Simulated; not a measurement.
The radium ion Ra39+, configuration [Kr] 4d10 4f3 (the NIST ground configuration).

Calculated with a radial shooting solver on a logarithmic mesh with Libxc functionals: non-relativistic Kohn-Sham, TPSS, spin-polarised, spherical densities, point nucleus; open shells are filled with parallel spins first (spin-orbit coupling, left out, can overturn this in heavy ions); meta-GGA in the generalised Kohn-Sham scheme; relativity is left out, which matters for an element this heavy.

Energy parts (eV):
| part | energy |
|---|---|
| total | -604557.68 |
| kinetic | 604477.47 |
| electron-nucleus | -1354302.62 |
| Hartree | 154545.99 |
| exchange-correlation | -9278.52 |

Orbitals (lengths in bohr, moments of r in powers of bohr; <r^-3> diverges for s and p1/2; r(max) is where P^2 peaks; r(90%) holds 90 % of the orbital's charge):
| orbital | occ. | eigenvalue (eV) | <r^-3> | r(max) | <r^4> | r(90%) |
|---|---|---|---|---|---|---|
| 1s up | 1 | -93176.94 | - | 0.01141 | 3.919e-07 | 0.0305 |
| 1s down | 1 | -93176.95 | - | 0.01141 | 3.919e-07 | 0.0305 |
| 2s up | 1 | -17285.37 | - | 0.06181 | 0.00006186 | 0.110 |
| 2s down | 1 | -17285.19 | - | 0.06181 | 0.00006186 | 0.110 |
| 2p up | 3 | -16742.63 | 24460 | 0.04788 | 0.00003849 | 0.0980 |
| 2p down | 3 | -16742.52 | 24460 | 0.04788 | 0.00003849 | 0.0980 |
| 3s up | 1 | -5429.972 | - | 0.1671 | 0.001953 | 0.260 |
| 3s down | 1 | -5424.251 | - | 0.1670 | 0.001949 | 0.260 |
| 3p up | 3 | -5172.197 | 5555 | 0.1567 | 0.001700 | 0.252 |
| 3p down | 3 | -5166.986 | 5566 | 0.1566 | 0.001696 | 0.252 |
| 3d up | 5 | -4694.434 | 1001 | 0.1226 | 0.001093 | 0.227 |
| 3d down | 5 | -4690.604 | 1003 | 0.1225 | 0.001089 | 0.227 |
| 4s up | 1 | -2322.005 | - | 0.3544 | 0.03050 | 0.513 |
| 4s down | 1 | -2316.342 | - | 0.3545 | 0.03062 | 0.514 |
| 4p up | 3 | -2204.096 | 1648 | 0.3500 | 0.03043 | 0.514 |
| 4p down | 3 | -2198.228 | 1640 | 0.3502 | 0.03057 | 0.515 |
| 4d up | 5 | -1989.972 | 282.4 | 0.3346 | 0.02901 | 0.511 |
| 4d down | 5 | -1983.515 | 280.8 | 0.3348 | 0.02920 | 0.512 |
| 4f up | 3 | -1713.463 | 76.26 | 0.2763 | 0.02254 | 0.484 |
| 4f down | 0 | -1705.434 | 76.03 | 0.2767 | 0.02278 | 0.485 |

The highest occupied level is 4f up at -1713.5 eV. For comparison, the ionisation energy in NIST's Atomic Spectra Database is 1750 eV (theoretical). In exact Kohn-Sham theory the highest level is minus the ionisation energy, but local and semilocal functionals leave it too shallow, through self-interaction and a potential that decays too fast; potentials with the right tail come closer. The electron density at the nucleus is 4.911e+05 e/bohr^3. Virial ratio -V/T = 2.00013.

Timing: the run behind this took 0.15 s of wall time on one thread (processor not recorded).
